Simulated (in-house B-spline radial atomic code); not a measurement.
Orbital energies and mean radii along the 87-electron series, configuration [Rn] 7s1. The effective charge is n√(-2ε), a non-relativistic measure. Computed with a radial B-spline atomic code at the basis-set limit: Dirac-Hartree-Fock, average of the configuration, finite nuclei.

```csv
ion,Z,energy of 5d5/2 (Eh),mean radius of 5d5/2 (bohr),energy of 6s1/2 (Eh),mean radius of 6s1/2 (bohr),effective charge of 5d5/2
Fr,87,-2.457,1.0477,-1.351,1.8045,11.084
Ra+,88,-3.1011,1.0091,-1.8208,1.706,12.452
Ac2+,89,-3.8204,0.97368,-2.3532,1.6203,13.821
```

Time and hardware: 3 timed runs behind this needed 1.7 to 2 s of wall time each, on one thread (processor not recorded).
